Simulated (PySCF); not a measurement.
PySCF was given this input:
```python
from pyscf import gto, scf, dft

mol = gto.M(
    atom='''
P     0.000000    0.000000    0.000000
''',
    basis='def2-svp',
    charge=0,
    spin=3,
    verbose=4,
)

mf = dft.UKS(mol)
mf.xc = 'r2scan'
mf.kernel()
```

**Question.** Give the number of basis functions at the level R2SCAN/def2-SVP (PySCF).

**Answer.** 18
